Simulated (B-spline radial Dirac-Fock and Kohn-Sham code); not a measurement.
# Kohn-Sham estimates against Dirac-Fock for the levels of No

System: atomic nobelium, [Rn] 5f14 6d1 7s1 (an excited configuration).

The density-functional columns are spherical, spin-unpolarised Dirac-Kohn-Sham results without Breit or QED terms: −ε is minus the orbital energy of the initial state and ΔSCF the difference of two total energies. The reference in the last column comes from Dirac-Fock ΔSCF + Breit + QED. All numbers are from an atomic code on a B-spline grid, in eV; a selection of levels is shown. The Kohn-Sham columns are given as differences from the reference. For the 1s level of heavy atoms much of the gap between ΔSCF and the reference is the Breit and QED part, -1065.5 eV here; for other levels the error of the functional can be larger.

```
level  LDA −ε − DF  LDA ΔSCF − DF  Dirac-Fock
    K       +158.6        +1077.6    149203.2
   L1       -177.2           -0.7     29234.1
   L2        -79.7         +157.9     28259.3
   L3       -153.2          +15.2     21853.5
   M1       -123.8          -73.8      7687.2
   M2        -93.2          -37.7      7241.8
   M3        -98.9          -54.6      5715.0
   M4        -72.8          -17.8      5033.6
   M5        -77.1          -25.6      4748.0
   N1        -73.1          -53.6      2106.2
   N2        -60.4          -40.6      1898.2
   N3        -58.9          -42.1      1476.7
   N4        -42.9          -25.6      1151.8
   N5        -42.6          -26.1      1077.9
   N6        -20.8           -2.9       648.7
   N7        -21.3           -3.7       628.5
   O1        -27.3          -18.8       497.0
   O2        -21.3          -13.1       408.9
   O3        -23.9          -16.6       300.1
   O4        -14.3           -7.4       170.2
   O5        -14.4           -7.6       154.0
   O6         -2.0           +3.5        9.41
   O7         -2.1           +3.3        7.15
   P2         -3.9           +1.0       43.06
   P3         -3.2           +1.1       25.89
 P4,5         -1.4           +1.1        2.20
   Q1         -1.1           +1.3        5.80
```

Values without a named source are computed, but for edge energies of neutral atoms, which are taken from tables.
